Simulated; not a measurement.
Values are calculated unless marked as measured or tabulated.
The samarium ion Sm2+, 60 electrons, occupied as [Xe] 4f(5/2: 5, 7/2: 0) 6p(1/2: 1, 3/2: 0) (not the ground configuration). Level of theory: Dirac Kohn-Sham, BLYP, spin-unpolarised, spherical densities, finite nucleus; Fermi nuclear charge, rms radius 5.0819 fm (a radial shooting solver on a logarithmic mesh with Libxc functionals).

Unscreened Slater integrals over Kohn-Sham orbitals (hartree). Large and small components are both included. Empty in this configuration: 4f7/2.

integral            value
F0(6p1/2,6p1/2)   0.22716
F0(6p1/2,4f5/2)   0.29772
G2(6p1/2,4f5/2)  0.012132
F0(6p1/2,5p3/2)   0.28301
G2(6p1/2,5p3/2)  0.019944
F0(6p1/2,5p1/2)   0.28476
G0(6p1/2,5p1/2)  0.014429
F0(6p1/2,4f7/2)   0.29750
G4(6p1/2,4f7/2)  0.011174
F0(4f5/2,4f5/2)    1.0268
F2(4f5/2,4f5/2)   0.48094
F4(4f5/2,4f5/2)   0.30031
F0(4f5/2,5p3/2)   0.66240
F2(4f5/2,5p3/2)   0.23300
G2(4f5/2,5p3/2)   0.12456
G4(4f5/2,5p3/2)  0.095770
F0(4f5/2,5p1/2)   0.69131
G2(4f5/2,5p1/2)   0.14205
F0(4f5/2,4f7/2)    1.0210
F2(4f5/2,4f7/2)   0.47796
F4(4f5/2,4f7/2)   0.29840
G2(4f5/2,4f7/2)   0.47705
G4(4f5/2,4f7/2)   0.29786
G6(4f5/2,4f7/2)   0.21387
F0(5p3/2,5p3/2)   0.55515
F2(5p3/2,5p3/2)   0.29957
F0(5p3/2,5p1/2)   0.56953
G2(5p3/2,5p1/2)   0.30464
F0(5p3/2,4f7/2)   0.66084
F2(5p3/2,4f7/2)   0.23435
G2(5p3/2,4f7/2)   0.12685
G4(5p3/2,4f7/2)  0.097257
F0(5p1/2,5p1/2)   0.58550
F0(5p1/2,4f7/2)   0.68955
G4(5p1/2,4f7/2)   0.10955
F0(4f7/2,4f7/2)    1.0153
F2(4f7/2,4f7/2)   0.47507
F4(4f7/2,4f7/2)   0.29654
F6(4f7/2,4f7/2)   0.21291

Cost: the calculation behind this took 0.16 s on one thread (processor not recorded).
